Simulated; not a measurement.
Ge3+, 29 electrons, occupied as [Ar] 3d9 4s1 4p1 (not the ground configuration).

Calculated with a radial shooting solver on a logarithmic mesh with Libxc functionals: Dirac Kohn-Sham, BLYP, spin-unpolarised, spherical densities, finite nucleus; open shells fill j = l - 1/2 first; Fermi nuclear charge, rms radius 4.0742 fm.

Energy parts (eV):
total: -57031.479
kinetic: 58247.397
electron-nucleus: -136331.034
Hartree: 23189.263
exchange-correlation: -2137.106

Orbitals (lengths in bohr, moments of r in powers of bohr; r(max) is where P^2 peaks; r(90%) holds 90 % of the orbital's charge):
| orbital | occ. | eigenvalue (eV) | <r^4> | <1/r> | r(max) | r(90%) | small-component weight |
|---|---|---|---|---|---|---|---|
| 1s1/2 | 2 | -11008.13 | 0.00002275 | 32.38 | 0.03072 | 0.0840 | 1.34e-02 |
| 2s1/2 | 2 | -1419.636 | 0.004689 | 7.149 | 0.1761 | 0.325 | 2.59e-03 |
| 2p1/2 | 2 | -1268.286 | 0.003291 | 7.112 | 0.1391 | 0.297 | 2.58e-03 |
| 2p3/2 | 4 | -1236.392 | 0.003514 | 6.918 | 0.1421 | 0.302 | 2.53e-03 |
| 3s1/2 | 2 | -213.9430 | 0.3130 | 2.311 | 0.5407 | 0.925 | 6.05e-04 |
| 3p1/2 | 2 | -163.9021 | 0.3776 | 2.189 | 0.5349 | 0.969 | 5.57e-04 |
| 3p3/2 | 4 | -159.5138 | 0.4022 | 2.143 | 0.5432 | 0.985 | 5.43e-04 |
| 3d3/2 | 4 | -74.3721 | 0.8082 | 1.855 | 0.4940 | 1.16 | 4.26e-04 |
| 3d5/2 | 5 | -73.7401 | 0.8275 | 1.844 | 0.4967 | 1.16 | 4.22e-04 |
| 4s1/2 | 1 | -44.2336 | 19.27 | 0.7463 | 1.567 | 2.59 | 1.01e-04 |
| 4p1/2 | 1 | -33.4026 | 33.83 | 0.6460 | 1.765 | 3.00 | 7.89e-05 |
| 4p3/2 | 0 | -32.9598 | 35.41 | 0.6371 | 1.789 | 3.03 | 7.75e-05 |
| 4d3/2 | 0 | -18.5678 | 140.7 | 0.4496 | 2.508 | 4.29 | 4.45e-05 |
| 4d5/2 | 0 | -18.5246 | 142.0 | 0.4486 | 2.516 | 4.30 | 4.44e-05 |
| 5s1/2 | 0 | -17.4985 | 393.8 | 0.3447 | 3.710 | 5.48 | 3.31e-05 |

The highest occupied level is 4p1/2 at -33.403 eV. The electron density at the nucleus is 3.173e+04 e/bohr^3. Summed over all electrons, <r^2> = 17.81 bohr^2, which gives a Langevin (diamagnetic) susceptibility term of -14.1 x 10^-6 cm^3/mol. The density falls to 0.001 e/bohr^3 at r = 3.36 bohr.

Run time: the run behind this took 0.12 s (wall time) on one thread (processor not recorded).
